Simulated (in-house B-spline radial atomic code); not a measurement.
Th LXIV (Th63+): [Ar] 3d9

Level of theory: Dirac-Kohn-Sham OLYP, spherical fractional occupations, Fermi nucleus of rms radius 5.7848 fm; calculated with a radial B-spline atomic code at the basis-set limit.

Effective charges: Z_r = [3n² - l(l+1)]/(2<r>) from the radius, Z_e = n√(-2ε) from the energy, and Slater's rules. Values are occupation-weighted means over j. An effective charge above Z reflects the relativistic contraction of the inner shells.

```json
{"shell": "1s", "electrons": "2", "ε (eV)": "-113790", "<r> (bohr)": "0.01411", "Z_r": "106.34", "Z_e": "91.45", "Slater": "89.70"}
{"shell": "2s", "electrons": "2", "ε (eV)": "-24352", "<r> (bohr)": "0.0583", "Z_r": "102.92", "Z_e": "84.61", "Slater": "85.85"}
{"shell": "2p", "electrons": "6", "ε (eV)": "-21353", "<r> (bohr)": "0.05387", "Z_r": "92.81", "Z_e": "79.23", "Slater": "85.85"}
{"shell": "3s", "electrons": "2", "ε (eV)": "-8855.1", "<r> (bohr)": "0.1483", "Z_r": "91.01", "Z_e": "76.53", "Slater": "78.75"}
{"shell": "3p", "electrons": "6", "ε (eV)": "-7990.6", "<r> (bohr)": "0.1499", "Z_r": "83.40", "Z_e": "72.70", "Slater": "78.75"}
{"shell": "3d", "electrons": "9", "ε (eV)": "-7138.4", "<r> (bohr)": "0.1363", "Z_r": "77.02", "Z_e": "68.72", "Slater": "69.20"}
```

The least bound orbital is 3d5/2 at -7068 eV, while the most diffuse is 3p3/2 (<r> = 0.1553 bohr against 0.1383 bohr): energy order and size order differ.

Spin-orbit splittings of the orbital energies (j = l + 1/2 above j = l - 1/2 when positive): 2p 3456 eV, 3p 840.8 eV, 3d 177.3 eV.

For the 1s electron the small component carries 12.1 % of the norm, the zero-frequency Breit interaction raises the level by 466.6 eV, self-energy by 320.7 eV, and vacuum polarisation lowers it by 77.42 eV.

The density falls to 0.001 bohr⁻³ at 0.5206 bohr; Σ<r²> = 0.43211 bohr² gives, by the non-relativistic formula and without the paramagnetism of open shells, a Langevin diamagnetic susceptibility of -0.3422×10⁻⁶ cm³/mol.

Run time: the calculation behind this took 0.93 s on one thread (processor not recorded).
